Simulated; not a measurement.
`CC(Cl)BN` + H₂ → `CCCl` + `BN` at 700 K and 1 bar (hydrogenolysis of a C–B bond).

Calculated with an electronic-structure code (gas phase, PBE0-D4/def2-TZVP geometries, no zero-point term in ΔE). CBS: MP2 limit from def2 TZ/QZ plus the TZ coupled-cluster correction, frozen cores. This one scheme is used for every species. One conformer a species, not always the lowest.

```
   species  CCSD(T)/CBS energy (Eh)  H − E (kJ/mol)  S (J/(mol·K))
`CC(Cl)BN`               -619.64868           333.7          455.2
        H₂                 -1.17544            46.8          155.3
    `CCCl`               -538.89655           222.9          345.6
      `BN`                -81.93499           163.7          282.2
```

H − E and S are ideal-gas, rigid-rotor, harmonic terms from PBE0-D4/def2-TZVP, for one conformer and one mirror image of each species. For small species the MP2-based limit differs from directly extrapolated CCSD(T) by up to some mEh (0.8 for H₂); such offsets cancel only in part. 1 Eh = 2625.50 kJ/mol, R = 8.31446 J/(mol·K).

Q: By hand: ΔE, ΔH, ΔS and ΔG.

A: ΔE = (-538.89655) + (-81.93499) − (-619.64868) − (-1.17544) = -0.00742 Eh = -19.5 kJ/mol. Δ(H − E) = 222.9 + 163.7 − 333.7 − 46.8 = 6.1, so ΔH = -13.4 kJ/mol. ΔS = 345.6 + 282.2 − 455.2 − 155.3 = 17.3 J/(mol·K). ΔG = -13.4 − 700 × (17.3)/1000 = -25.5 kJ/mol.

Q: By hand: the equilibrium constant, and the temperature at which ΔG would vanish if ΔH and ΔS stayed fixed.

A: log₁₀ K = −ΔG/(RT ln 10) = 1.9. ΔH and −TΔS have one sign here, so there is no such temperature.

TΔS isn't small against ΔH here. A doubt of 5 kJ/mol in ΔE shifts log₁₀ K by 0.4 here. Other conformers and mirror images would add mixing entropy, several J/(mol·K) or more a flexible species. These are equilibria of isolated gas molecules and say nothing of rates. Largest T1 diagnostic: 0.012 (customary marks: 0.02 for closed shells, 0.045 for open ones).

Wall-clock times of runs on species here (2 to 12 atoms): PBE0-D4/def2-TZVP relaxation (4 runs), 0.15 to 22 s each; PBE0-D4/def2-TZVP vibrational analysis (4 runs), 0.15 s to 2.8 min each. They ran on 2 to 4 threads of Arm Neoverse V1 (where recorded). Some hosts were shared with other jobs. The program was a development build.
